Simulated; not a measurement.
`CC(C)Cc1ccccc1` + `CF` → `FCc1ccccc1` + `CC(C)C`  (formal exchange of groups at a C–C bond)

Calculated with an electronic-structure code (gas phase, PBE0-D4/def2-TZVP geometries, no zero-point term in ΔE). CCSD(T)/CBS is the MP2 limit (def2-TZVPP, def2-QZVPP) plus CCSD(T) − MP2 in def2-TZVPP, frozen cores. This one scheme is used for every species. Functionals use def2-TZVPP. B3LYP here is the variant with VWN-RPA as its local correlation; programs differ in this. One conformer a species, not always the lowest.

| level | ΔE (eV) |
| --- | --- |
| LDA (SPW92) | -0.11 |
| B97M-V | -0.08 |
| B3LYP-D4 | -0.04 |
| BHLYP-D4 | -0.05 |
| PBE0 | -0.12 |
| r2SCANh | -0.11 |
| HF/def2-TZVPP | -0.15 |
| HF/CBS(def2) | -0.14 |

(1) What does CCSD(T)/CBS give? (Estimate.)

Largest T1 diagnostic among the species: 0.010.

## Answers

(1) The program gave: -0.01 eV. The listed levels differ from it by -0.10, -0.07, -0.03, -0.04, -0.11, -0.10, -0.14, -0.13 eV.

At CCSD(T), def2-SVP lies −0.05 eV from the extrapolated value and def2-TZVPP −0.01 eV. In def2-TZVPP, CCSD(T) changes the Hartree–Fock value by +0.13 eV (the triples alone add +0.02 eV) and MP2 changes it by +0.19 eV. Leaving LDA and LC-ωPBE aside and taking each functional with its dispersion term where it has one, the values, not all of them listed here, spread over 0.07 eV, from B2PLYP to revPBE-D4.

CCSD(T)/CBS has its own doubt, a few kJ/mol and more with outer-core shells, so smaller differences from it don't rank the levels.

Wall-clock times of runs on species here (5 to 24 atoms): revPBE-D4/def2-TZVPP single point (4 runs), 0.55 to 7.5 s each on 2 to 4 threads, plus one NVIDIA H100 GPU for one of the runs; PBE0-D4/def2-TZVP vibrational analysis (3 runs), 7.5 s to 10 min each on 2 to 4 threads. They ran on various AMD EPYC, Arm Neoverse and Intel Xeon processors (where recorded). Some hosts and some GPUs were shared, and the program was a development build.
